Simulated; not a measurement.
Reaction (redistribution): `C[O][GeH]([CH3])[SH]` + `[SH][SnH]([Cl])[Cl]` → `[CH3][GeH]([SH])[Cl]` + `C[O][SnH]([SH])[Cl]`

Calculated with an electronic-structure code (gas phase, PBE0-D4/def2-TZVP geometries, no zero-point term in ΔE). CBS: MP2 limit from def2 TZ/QZ plus the TZ coupled-cluster correction, frozen cores. Functionals use def2-TZVPP. Elements past krypton have def2 core potentials. For Ge, Sn outer-core shells are correlated without core-valence functions, which leaves a few kJ/mol of doubt a bond. Scalar relativity is left out up to krypton. One conformer a species, not always the lowest.

`C[O][GeH]([CH3])[SH]`:

Z-matrix (Å, degrees):
```
C
O 1 1.407
H 1 1.097 2 112.0
H 1 1.092 2 108.0 3 -119.2
H 1 1.098 2 112.1 3 122.0
Ge 2 1.779 1 119.4 3 -54.7
S 6 2.227 2 109.9 1 58.7
C 6 1.942 2 111.2 1 -58.5
H 6 1.534 2 103.0 1 177.3
H 7 1.343 6 94.1 2 65.8
H 8 1.091 6 110.3 2 65.6
H 8 1.091 6 110.0 2 -174.5
H 8 1.091 6 109.7 2 -54.5
```

`[SH][SnH]([Cl])[Cl]`:

Z-matrix (Å, degrees):
```
Sn
Cl 1 2.316
Cl 1 2.309 2 108.3
S 1 2.375 2 108.8 3 114.2
H 1 1.697 2 107.7 3 -117.9
H 4 1.345 1 92.1 2 48.3
```

`[CH3][GeH]([SH])[Cl]`:

Z-matrix (Å, degrees):
```
C
Ge 1 1.938
H 1 1.091 2 109.7
H 1 1.090 2 109.6 3 -120.5
H 1 1.090 2 109.5 3 120.0
S 2 2.212 1 112.3 3 -60.1
Cl 2 2.165 1 106.5 3 179.5
H 2 1.534 1 115.4 3 61.2
H 6 1.344 2 93.9 1 -46.9
```

`C[O][SnH]([SH])[Cl]`:

```xyz
10

C     0.847    1.326    0.586
O    -0.509    0.956    0.709
Sn   -1.147   -0.727   -0.028
S    -0.516   -0.923   -2.321
Cl    0.005   -2.419    1.079
H     1.503    0.669    1.170
H     1.186    1.320   -0.457
H     0.950    2.343    0.972
H    -2.807   -0.785    0.296
H     0.487   -1.760   -2.006
```

```tsv
level	ΔE (eV)
ωB97X-V	0.18
HF/def2-QZVPP	0.26
MP2/def2-QZVPP	0.16
HF/CBS(def2)	0.26
```

**Question.** What does CCSD(T)/CBS give? (Estimate.)

**Answer.** Computed: +0.16 eV. The listed levels differ from it by 0.02, 0.10, 0.00, 0.10 eV.

Largest T1 diagnostic among the species: 0.013.

In def2-TZVPP, CCSD(T) changes the Hartree–Fock value by −0.08 eV (the triples alone add −0.01 eV) and MP2 changes it by −0.08 eV. From PBE to PBE0 (25 % exact exchange), in def2-TZVPP and without D4, ΔE moves by +0.04 eV.

CCSD(T)/CBS has its own doubt, a few kJ/mol and more with outer-core shells, so smaller differences from it don't rank the levels.

Wall times of runs on species here (6 to 13 atoms): PBE0-D4/def2-TZVPP single point (4 runs), 2.8 to 12 s each on 2 to 4 threads, plus one NVIDIA H100 GPU for one of the runs; wB97X-V/def2-TZVPP single point (4 runs), 6 to 17 s each on 2 to 4 threads, plus one NVIDIA H100 GPU for one of the runs; CCSD(T)/def2-QZVPP single point, 17 s on one NVIDIA H100 GPU, with 2 threads; PBE0-D4/def2-TZVP vibrational analysis (3 runs), 33 s to 2.4 min each on 2 to 4 threads, plus one NVIDIA H100 GPU for 2 of the runs. The processor was AMD EPYC 7R13 (where recorded). Some hosts and some GPUs were shared, so the times are rough. The program was a development build.
